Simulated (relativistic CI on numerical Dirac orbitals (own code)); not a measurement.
Radial parameters of Mt LXIX

Method of calculation: Dirac-Coulomb-Breit CI, separate exchange-only KLI orbitals for each configuration, QED by a radiative potential, unscaled Slater integrals (own radial code, finite nucleus).

Slater integrals F^k, G^k are unscaled and averaged over j, outside the closed core [Ar] 3d10; ζ comes from projecting the Hamiltonian with its Breit term on Σ l·s of the shell.

- 4s²4p⁶4d⁵: F^2(4d,4d) = 405990, F^4(4d,4d) = 276480, ζ(4d) = 442290 cm⁻¹; <r>(4d) = 0.2438, <r^2>(4d) = 0.0682 (bohr units).
- 4s²4p⁶4d⁴4f: F^2(4d,4d) = 405800, F^4(4d,4d) = 276350, ζ(4d) = 441930, F^2(4d,4f) = 411790, F^4(4d,4f) = 266080, G^1(4d,4f) = 389290, G^3(4d,4f) = 277830, G^5(4d,4f) = 207050, ζ(4f) = 99384 cm⁻¹; <r>(4d) = 0.2439, <r^2>(4d) = 0.06827, <r>(4f) = 0.2223, <r^2>(4f) = 0.05564 (bohr units).
- 4s²4p⁵4d⁶: ζ(4p) = 4.1038e+06, F^2(4d,4d) = 405950, F^4(4d,4d) = 276450, F^2(4p,4d) = 405100, G^1(4p,4d) = 494190, G^3(4p,4d) = 316720, ζ(4d) = 441580 cm⁻¹; <r>(4p) = 0.2412, <r^2>(4p) = 0.06649, <r>(4d) = 0.2438, <r^2>(4d) = 0.0682 (bohr units).

Question: Give the Racah parameters of the d shell in 4s²4p⁶4d⁵.

Answer: B = F²/49 − 5F⁴/441 = 5151 cm⁻¹ and C = 35F⁴/441 = 21943 cm⁻¹.

Averages of the first 9 configurations, taken without configuration mixing, which lowers the lowest level and can move excited configurations by several eV; other configurations of the list can lie among them:

```
 Configuration  Parity  States  Average energy above the lowest level (eV)
     4s²4p⁶4d⁵    even     252                                       277.6
   4s²4p⁶4d⁴4f     odd    2940                                       718.1
     4s²4p⁵4d⁶     odd    1260                                       938.1
    4s4p⁶4d⁵4f     odd    7056                                      2113.6
        4p⁶4d⁷    even     120                                      3085.1
        4p⁵4d⁸     odd     270                                      3740.8
  4s²4p⁶4d³5s²    even     120                                      2965.0
4s²4p⁶4d²4f5s²     odd     630                                      3403.2
 4s4p⁶4d³4f5s²     odd    3360                                      4802.2
```

The calculation behind this needed 2.2 s on one thread of Intel Xeon Platinum 8488C (Sapphire Rapids). The host was shared with other jobs, which can slow a run.
